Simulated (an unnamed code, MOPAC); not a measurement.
(SiH3GeO1.5)8 cube, neutral singlet in the gas phase. 

Cartesian coordinates (Å):
```xyz
52

Ge     2.4153    -0.0069     1.7030
Ge     0.0140     2.4155     1.7020
Ge    -2.4091     0.0151     1.7100
Ge    -0.0077    -2.4090     1.7108
Ge     2.4102    -0.0146    -1.7090
Ge     0.0084     2.4084    -1.7111
Ge    -2.4142     0.0087    -1.7018
Ge    -0.0123    -2.4160    -1.6999
O      1.4800     1.4676     2.0743
O      1.4654    -1.4706     2.0793
O      2.9383    -0.0116    -0.0038
O     -1.4577     1.4791     2.0816
O      0.0125     2.9353    -0.0056
O     -1.4734    -1.4594     2.0802
O     -2.9369     0.0190     0.0049
O     -0.0100    -2.9400     0.0065
O      1.4719     1.4568    -2.0841
O      1.4611    -1.4812    -2.0761
O     -1.4661     1.4728    -2.0817
O     -1.4777    -1.4659    -2.0690
Si     4.3635    -0.0125     3.0763
H      5.1846    -1.2281     2.7541
H      3.9434    -0.0441     4.5179
H      5.1580     1.2317     2.8003
Si     0.0248     4.3667     3.0711
H      0.0266     3.9501     4.5140
H     -1.2029     5.1786     2.7726
H      1.2574     5.1690     2.7668
Si    -4.3557     0.0251     3.0856
H     -5.1809    -1.1896     2.7707
H     -5.1461     1.2702     2.8019
H     -3.9356     0.0008     4.5273
Si    -0.0164    -4.3525     3.0907
H     -1.2208    -5.1840     2.7533
H     -0.0721    -3.9288     4.5305
H      1.2377    -5.1382     2.8348
Si     4.3538    -0.0260    -3.0889
H      5.1690    -1.2472    -2.7732
H      5.1563     1.2129    -2.8118
H      3.9286    -0.0508    -4.5291
Si     0.0191     4.3530    -3.0895
H     -1.1732     5.2001    -2.7479
H     -0.0468     3.9303    -4.5291
H      1.2843     5.1219    -2.8376
Si    -4.3643     0.0093    -3.0724
H     -5.1904    -1.2013    -2.7443
H     -3.9474    -0.0291    -4.5148
H     -5.1524     1.2581    -2.7987
Si    -0.0264    -4.3633    -3.0743
H     -0.0626    -3.9425    -4.5156
H     -1.2425    -5.1819    -2.7477
H      1.2172    -5.1607    -2.8033
```
Charge 0, multiplicity 1.

All levels are single points at this geometry (PBE-D3(BJ)/def2-SVP); Pople sets use spherical d functions. Orbital energies aren't observables, and empty levels follow the basis.

PM6 in MOPAC gives HOMO (eV) = -8.08.

Q: Estimate the HOMO (eV) from each of these levels: PBE-D3(BJ)/def2-SVP in the unnamed code; PBE0-D3(BJ)/def2-SVP in the unnamed code; AM1 in MOPAC; PM3 in MOPAC; PM7 in MOPAC.

A: 
```json
[
 {"level": "PBE-D3(BJ)/def2-SVP in the unnamed code", "HOMO (eV)": "-6.54"},
 {"level": "PBE0-D3(BJ)/def2-SVP in the unnamed code", "HOMO (eV)": "-8.04"},
 {"level": "AM1 in MOPAC", "HOMO (eV)": "-10.12"},
 {"level": "PM3 in MOPAC", "HOMO (eV)": "-7.58"},
 {"level": "PM7 in MOPAC", "HOMO (eV)": "-7.50"}
]
```
